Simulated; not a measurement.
AlH2(NCS) (CH2AlNS). The state is a singlet with charge 0. Geometry r2SCAN-D4/def2-TZVP, basis def2-TZVP.

```xyz
6

Al   -0.3760   -1.2532   -0.0852
H    -0.5958   -2.0247    1.2681
H    -0.5616   -1.8550   -1.5268
N     0.1192    0.4530    0.0246
C     0.4744    1.5922    0.1061
S     0.9398    3.0877    0.2131
```

```csv
run,HOMO (eV),LUMO (eV)
A,-9.56,-0.14
B,-6.44,-3.01
C,-9.40,-0.36
D,-7.00,-2.39
E,-7.39,-2.03
F,-7.57,-1.85
```

HSE06 is defined as in plane-wave codes, on full-range PBE exchange.

Question: The runs used HSE06, LDA (SPW92), PBE0, r2SCAN0, ωB97M-V, ωB97X-V. Estimate which is which.

Answer: A ωB97X-V (range-separated); B LDA (SPW92) (0 % exact exchange); C ωB97M-V (range-separated); D HSE06 (range-separated); E PBE0 (25 % exact exchange); F r2SCAN0 (25 % exact exchange). Exact exchange lowers occupied and raises empty levels; among semilocal functionals meta-GGAs tend to open the gap a little, and such runs are hard to tell apart. The gap grows from 3.43 eV (LDA (SPW92)) to 9.41 eV (ωB97X-V).

Run times: 6 timed runs behind this (inputs of 6 atoms) took 0.55 to 4 s of wall time each (median 2 s), on 4 threads of Arm Neoverse V1. Of these: wB97X-V/def2-TZVP single point, 3.5 s; wB97M-V/def2-TZVP single point, 4 s. This isn't a like-for-like benchmark. The hosts were shared with other jobs. The program was a development build.
